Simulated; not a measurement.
Basis sets compared for mer-ScBr3(THF)3 (C₁₂H₂₄Br₃O₃Sc). The state is a singlet with charge 0. Geometry r2SCAN-D4/def2-SVP. The program on 4 threads of AMD EPYC 7R13 on a shared host and a share (37 GiB) of an NVIDIA H100 80GB HBM3; times are rough, and most runs start from earlier orbitals.

```
atom    x (Å)    y (Å)    z (Å)
 Br1  -0.8049   0.4133   2.5635
 Br2   0.4185   1.2638  -2.3659
 Br3  -0.8265   3.5347   0.4094
  C4   1.3752  -1.6087  -0.8974
  C5   1.4900  -3.0671  -0.4880
  C6   0.0242  -3.4366  -0.2564
  C7  -0.4955  -2.1982   0.4545
  C8  -2.6804  -0.0646  -1.7200
  C9  -4.1722  -0.3074  -1.5677
 C10  -4.5834   0.8464  -0.6506
 C11  -3.4384   0.8816   0.3460
 C12   2.5272   0.7269   1.7918
 C13   3.9679   1.1889   1.6573
 C14   3.7923   2.5820   1.0495
 C15   2.6859   2.3489   0.0360
 O16   0.2552  -1.0984  -0.1262
 O17  -2.2691   0.4862  -0.4379
 O18   1.8483   1.3193   0.6496
Sc19  -0.2551   1.0967   0.1282
 H20   2.2546  -0.9887  -0.6661
 H21   1.1426  -1.4820  -1.9676
 H22   1.9845  -3.6779  -1.2582
 H23   2.0622  -3.1687   0.4504
 H24  -0.4901  -3.5809  -1.2223
 H25  -0.1133  -4.3487   0.3436
 H26  -1.5666  -1.9931   0.3060
 H27  -0.2992  -2.2122   1.5390
 H28  -2.0773  -0.9664  -1.9080
 H29  -2.4452   0.6773  -2.5001
 H30  -4.6909  -0.3066  -2.5384
 H31  -4.3641  -1.2773  -1.0765
 H32  -4.6262   1.7915  -1.2178
 H33  -5.5562   0.6949  -0.1596
 H34  -3.2278   1.8711   0.7772
 H35  -3.5530   0.1504   1.1634
 H36   2.3793  -0.3629   1.7428
 H37   2.0419   1.1001   2.7079
 H38   4.4916   1.1921   2.6252
 H39   4.5272   0.5348   0.9660
 H40   3.4613   3.2982   1.8203
 H41   4.7061   2.9777   0.5818
 H42   2.0458   3.2209  -0.1614
 H43   3.0537   1.9489  -0.9232
```

Single mean-field runs in def2-SVP, def2-TZVP are fitted with def2-universal-jkfit.

Binding counts from free atoms (Br doublet, C triplet, O triplet, Sc doublet, H doublet) in the same basis, without a counterpoise term.

```csv
level,functions,energy (Eh),HOMO (eV),LUMO (eV),binding per atom (eV),wall time
PBE-D4/def2-SVP,457,-9177.1188,-5.03,-1.63,4.36,3.4 s
PBE0-D4/def2-SVP,457,-9177.5134,-6.26,-0.67,4.29,3.8 s
```

(1) Estimate the rows for PBE-D4/def2-TZVP (with forces), PBE0-D4/def2-TZVP.

Results:

(1) 
```tsv
level	functions	energy (Eh)	HOMO (eV)	LUMO (eV)	binding per atom (eV)	wall time
PBE-D4/def2-TZVP (with forces)	798	-9178.9087	-5.29	-1.81	–	4.9 s
PBE0-D4/def2-TZVP	798	-9179.2896	-6.46	-0.75	4.23	4.4 s
```
